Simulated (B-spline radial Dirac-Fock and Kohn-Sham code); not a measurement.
Method: Dirac-Fock (average of configuration) total-energy differences with a finite nucleus, the Breit interaction including its frequency dependence, and self-energy and vacuum-polarisation corrections. Computed with a radial finite-basis atomic code. Free neutral atoms.

Question: Order these X-ray lines by photon energy, lowest first.
A. Lr Kβ1
B. Hg Kα1
C. Am Kα1
D. Bi Kβ1
E. Fr Kα2
F. Pa Kβ2''

Answer: B (70814.0 eV), E (83223.7 eV), D (87338.6 eV), C (106460.0 eV), F (111364.3 eV), A (147086.7 eV).
